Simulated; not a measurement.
Charge is removed step by step from the 7s level of neutral livermorium, starting from [Rn] 5f14 6d10 7s2 7p4. Method: non-relativistic Kohn-Sham, TPSS, spin-unpolarised, spherical densities, point nucleus; meta-GGA in the generalised Kohn-Sham scheme; relativity is left out, which matters for an element this heavy; computed with a radial shooting solver on a logarithmic mesh with Libxc functionals.

\begin{tabular}{lrrr}
removed (e) & E - E(0) (eV) & eigenvalue (eV) & E minus straight line (eV) \\ \hline
0 & 0.000 & -11.847 & 0.000 \\
0.25 & 3.187 & -13.658 & -0.701 \\
0.5 & 6.834 & -15.521 & -0.943 \\
0.75 & 10.952 & -17.431 & -0.713 \\
1 & 15.552 & -19.382 & 0.000 \\
\end{tabular}

Removing the whole electron costs 15.552 eV by Delta-SCF, against 11.847 eV from minus the eigenvalue at the starting occupation. Slater's transition state (half an electron removed) gives 15.521 eV. Integrating minus the eigenvalue over the occupation (Janak's theorem) gives 15.552 eV. The mean slope of the eigenvalue, de/dn, is 7.54 eV per electron.

Time and hardware: 5 timed runs behind this took 0.09 to 0.1 s of wall time each (median 0.09 s), on one thread (processor not recorded).
